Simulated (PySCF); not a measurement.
# Electron correlation in At⁵⁴⁺ (astatine, charge +54)

Starting occupation: [Ar] 3d10 4s2 4p1, 4p3/2 with m_j = +3/2. Computed with PySCF 2.14 in an uncontracted even-tempered set (16 s from 8.6 bohr⁻², ratio 2.8; 13 p from 11 bohr⁻², ratio 2.8; 8 d from 20 bohr⁻², ratio 2.8; 4 f from 46 bohr⁻², ratio 3), with X2C-1e with screened-nucleus spin-orbit coupling, Gaussian nucleus. Frozen: [Ne]; 21 electrons correlated; the 72 highest virtual spinors left out.

MP2 pair energies summed by pair of shells (mhartree):

```
       pair   energy  share (%)
3d3/2-3d5/2  -187.37       21.1
3d5/2-3d5/2  -132.05       14.8
3d5/2-3p3/2   -63.37        7.1
3d3/2-3d3/2   -57.41        6.5
3d5/2-4s1/2   -48.12        5.4
4s1/2-4s1/2   -46.80        5.3
3d3/2-3p3/2   -43.33        4.9
4p3/2-4s1/2   -36.16        4.1
3d5/2-3p1/2   -32.55        3.7
3d3/2-4s1/2   -31.30        3.5
3p1/2-3p3/2   -26.01        2.9
3p3/2-3p3/2   -24.25        2.7
3d5/2-3s1/2   -23.23        2.6
3d3/2-3p1/2   -21.50        2.4
3d5/2-4p3/2   -18.14        2.0
3p3/2-4s1/2   -18.05        2.0
3d3/2-3s1/2   -15.98        1.8
3p3/2-3s1/2   -12.33        1.4
3d3/2-4p3/2   -11.78        1.3
3p1/2-4s1/2    -7.21        0.8
3p1/2-3s1/2    -7.13        0.8
3p3/2-4p3/2    -6.96        0.8
3p1/2-3p1/2    -6.58        0.7
3s1/2-3s1/2    -3.78        0.4
3s1/2-4s1/2    -3.63        0.4
3p1/2-4p3/2    -3.31        0.4
3s1/2-4p3/2    -1.65        0.2
```

Total MP2 correlation energy: -889.99 mhartree.

At this charge the one-electron X2C treatment keeps the bare 1/r₁₂, with no two-electron picture change or Breit term. The effect here is smaller than on the frozen 1s shell.
